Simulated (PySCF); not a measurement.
The aim was a calculation of C5H5 (SMILES [C]1=CCC=C1), doublet, geometry from GFN2-xTB with CASSCF(5,4)/6-31G (PySCF).

Input for PySCF:
```python
from pyscf import gto, scf, mcscf
import numpy

mol = gto.Mole()
mol.atom = '''
    C     0.63247678    1.00549904   -0.40434243
    C    -0.64758030    1.06107182   -0.07148220
    C    -1.05207362   -0.33036410    0.36090121
    C     0.21810207   -1.11111415    0.19911263
    C     1.19508834   -0.30933061   -0.25098041
    H    -1.32268032    1.89341165   -0.08241413
    H    -1.40418739   -0.33547311    1.39418448
    H    -1.85338050   -0.72164903   -0.26877166
    H     0.28980939   -2.16028924    0.42338536
    H     2.21435925   -0.57057233   -0.46563683
'''
mol.basis = '6-31g'
mol.spin = 1
mol.verbose = 4
mol.build()

mf = scf.ROHF(mol)
mf.kernel()
mc = mcscf.CASSCF(mf, 4, 5)
mc.fix_spin_(ss=0.75)
mc.max_cycle_macro = 1
mc.kernel()
occ = numpy.linalg.eigvalsh(mc.fcisolver.make_rdm1(mc.ci, mc.ncas, mc.nelecas))[::-1]
ss = mc.fcisolver.spin_square(mc.ci, mc.ncas, mc.nelecas)[0]
print('natural occupations', occ.round(4), ' <S^2>', round(ss, 4))
```

The log (banner, timings and long lists left out):

```
******** <class 'pyscf.mcscf.mc1step.CASSCF'> ********
CAS (3e+2e, 4o), ncore = 15, nvir = 36
max_cycle_macro = 1
max_cycle_micro = 4
conv_tol = 1e-07
conv_tol_grad = None
orbital rotation max_stepsize = 0.02
orbital rotation threshold for CI restart = 0.01
augmented hessian ah_max_cycle = 30
augmented hessian ah_conv_tol = 1e-12
augmented hessian ah_linear dependence = 1e-14
augmented hessian ah_level shift = 1e-08
augmented hessian ah_start_tol = 2.5
augmented hessian ah_start_cycle = 3
augmented hessian ah_grad_trust_region = 3
kf_trust_region = 3
kf_interval = 4
ci_response_space = 4
ci_grad_trust_region = 3
with_dep4 0
natorb = False
canonicalization = True
sorting_mo_energy = False
ao2mo_level = 2
internal_rotation = False
******** <class 'pyscf.fci.addons.SpinPenaltyFCISolver'> ********
max. cycles = 50
conv_tol = 1e-08
davidson only = True
linear dependence = 1e-12
level shift = 0.001
max iter space = 12
nroots = 1
pspace_size = 400
spin = None
CASCI E = -192.074095603871  S^2 = 0.7500000
Set conv_tol_grad to 0.000316228
macro iter   1 ( 21 JK    4 micro), CASSCF E = -192.084423202309  dE = -1.03275984e-02  S^2 = 0.7500000
               |grad[o]|=0.0197  |grad[c]|=0.021  |ddm|=0.0426  |maxRot[o]|=0.304
1-step CASSCF not converged,   1 macro ( 21 JK   4 micro) steps
CASSCF canonicalization
Density matrix diagonal elements [1.97289108 1.94114251 1.         0.08596641]
CASSCF energy = -192.084423202309
CASCI E = -192.084423202309  E(CI) = -4.93461292794240  S^2 = 0.7500000
natural occupations [1.9979 1.9162 1.     0.0859]  <S^2> 0.75
```

Q: Why isn't this the intended calculation, and what should change?

A: max_cycle_macro is too small. The run doesn't converge: `1-step CASSCF not converged,   1 macro ( 21 JK   4 micro) steps`. Mend: leave the default.
```diff
 mc.fix_spin_(ss=0.75)
-mc.max_cycle_macro = 1
 mc.kernel()
```
The mended run converges to -192.08879 Eh.
